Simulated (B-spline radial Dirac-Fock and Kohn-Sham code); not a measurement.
**Bh⁺: L2-M23M23 lines in intermediate coupling**

System: bohrium as Bh⁺, [Rn] 5f14 6d4 7s2 (predicted ground configuration).

Level of theory: multi-electron Dirac-Fock with separately optimised hole states, Breit and Lamb-shift corrections added in first order; a radial finite-basis atomic code. The two-hole levels come from diagonalising the Coulomb interaction among the jj configurations; intensities are independent-particle Coulomb rates. Kinetic energies are from the vacuum level. Correlation and solid-state effects are left out. Open outer shells are spectators and are not coupled to the holes.

| kinetic energy (eV) | J | leading jj holes (weight) | leading LS term (weight) | intensity (%) |
| --- | --- | --- | --- | --- |
| 15529.1 | 0 | M2M2 (1.00) | ³P0 (0.66) | 32.9 |
| 17547.7 | 2 | M2M3 (1.00) | ¹D2 (0.67) | 45.3 |
| 17561.8 | 1 | M2M3 (1.00) | ³P1 (1.00) | 21.0 |
| 19531.8 | 0 | M3M3 (1.00) | ¹S0 (0.66) | 0.4 |
| 19561.4 | 2 | M3M3 (1.00) | ³P2 (0.67) | 0.4 |

The strongest line, by its leading LS label ¹D2, lies at 17547.7 eV. The mean weight of the leading component is 1.00 in jj and 0.73 in LS coupling, so jj labels describe these levels better.

Values without a named source are computed, but for edge energies of neutral atoms, which are taken from tables.
